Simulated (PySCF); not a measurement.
Ga(H)(OH)2(SH2) (GaH5O2S), SMILES S.[OH][GaH][OH] (of its parts, which are bonded in the computed structure), neutral, multiplicity 1.

The structure is a stationary point at B3LYP-D3(BJ)/def2-SVP. The structure was generated by enumeration; whether it is a known compound was not checked. One conformer was computed; it need not be the lowest.

Two levels are set side by side: TDDFT-PBE/def2-SVPD (PySCF) and TDDFT-ωB97X/def2-SVPD (PySCF). Vertical, same geometry. The lowest singlet is HOMO→LUMO 90 % with PBE and HOMO→LUMO+2 30 %, HOMO→LUMO+4 24 %, HOMO→LUMO+1 23 % with the other functional; states are paired by order. Differences are taken from unrounded values.

| quantity | TDDFT-ωB97X | TDDFT-PBE | TDDFT-PBE minus TDDFT-ωB97X |
|---|---|---|---|
| lowest singlet excitation (eV) | 6.65 | 5.66 | -1.00 |
| lowest triplet excitation (TDA) (eV) | 6.27 | 5.44 | -0.84 |
| first bright state (f over 0.05) (eV) | 7.20 | 6.50 | -0.70 |
| its oscillator strength | 0.10 | 0.06 | -0.05 |

Functionals without exact exchange tend to place singlet excitations lower, as here. Differences between two approximate levels are no errors against the true value.

Rough cost on one machine, each run with all the roots and properties that it gave: TDDFT-ωB97X against TDDFT-PBE about 5 times.
